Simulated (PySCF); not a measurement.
Isomers of CH9ClO2Si3, one GFN2-xTB conformer each. Single-point energies are computed at PBE0/pcSseg-1 (PySCF, gas phase, no added dispersion term), electronic only.

```json
{"SMILES": "CO[Si@H](Cl)O[SiH2][SiH3]", "GFN2-xTB relative energy (kcal/mol)": "49.7"}
{"SMILES": "CO[SiH2]O[SiH2][SiH2]Cl", "GFN2-xTB relative energy (kcal/mol)": "43.4"}
{"SMILES": "C[Si@@H](O[SiH3])O[SiH2]Cl", "GFN2-xTB relative energy (kcal/mol)": "0.0"}
{"SMILES": "[SiH3]O[SiH2]OC[SiH2]Cl", "GFN2-xTB relative energy (kcal/mol)": "39.5"}
```

Conformers: `[CH3:1][O:2][Si@H:3]([Cl:4])[O:5][SiH2:6][SiH3:7]` with C1–O2–Si3–Cl4 -54°, O2–Si3–O5–Si6 22°, Si3–O5–Si6–Si7 -27°; `[CH3:1][O:2][SiH2:3][O:4][SiH2:5][SiH2:6][Cl:7]` with C1–O2–Si3–O4 -179°, O2–Si3–O4–Si5 4°, Si3–O4–Si5–Si6 -5°, O4–Si5–Si6–Cl7 -178°; `[CH3:1][Si@@H:2]([O:3][SiH3:4])[O:5][SiH2:6][Cl:7]` with C1–Si2–O3–Si4 118°, C1–Si2–O5–Si6 -93°, Si2–O5–Si6–Cl7 54°; `[SiH3:1][O:2][SiH2:3][O:4][CH2:5][SiH2:6][Cl:7]` with Si1–O2–Si3–O4 170°, O2–Si3–O4–C5 54°, Si3–O4–C5–Si6 -50°, O4–C5–Si6–Cl7 -169°.

**Question.** What does PBE0/pcSseg-1 give for the same structures?

**Answer.** 
| SMILES | PBE0/pcSseg-1 E (Eh) | PBE0/pcSseg-1 (kcal/mol) | GFN2-xTB (kcal/mol) | point group |
| --- | --- | --- | --- | --- |
| C[Si@@H](O[SiH3])O[SiH2]Cl | -1522.06565 | 0.0 | 0.0 | C1 |
| CO[Si@H](Cl)O[SiH2][SiH3] | -1521.99956 | 41.5 | 49.7 | C1 |
| CO[SiH2]O[SiH2][SiH2]Cl | -1521.98895 | 48.1 | 43.4 | near Cs |
| [SiH3]O[SiH2]OC[SiH2]Cl | -1521.98233 | 52.3 | 39.5 | C1 |

Both levels put the same isomer lowest; measured from each level's own lowest isomer, the values differ by up to 12.8 kcal/mol ([SiH3]O[SiH2]OC[SiH2]Cl: 39.5 against 52.3). 

**Question.** Which frontier levels, dipoles and rotational constants go with these structures?

**Answer.** 
```csv
SMILES,"HOMO (eV, PBE0/pcSseg-1)",LUMO (eV),dipole (D),"A, B, C (MHz)"
C[Si@@H](O[SiH3])O[SiH2]Cl,-8.37,0.13,0.53,"1406, 827.3, 667.1"
CO[Si@H](Cl)O[SiH2][SiH3],-8.35,-0.34,1.71,"1707, 790.6, 608.2"
CO[SiH2]O[SiH2][SiH2]Cl,-8.03,-0.63,3.49,"2019, 635.6, 493.1"
[SiH3]O[SiH2]OC[SiH2]Cl,-8.03,-0.03,1.78,"1855, 604.0, 467.1"
```

Cost: 4 timed runs behind this (PBE0/pcSseg-1 NMR shielding; inputs of 16 atoms) took 45 to 60 s of wall time each, on one thread of Arm Neoverse N1 or Intel Xeon Platinum 8259CL. The hosts were shared with other jobs.
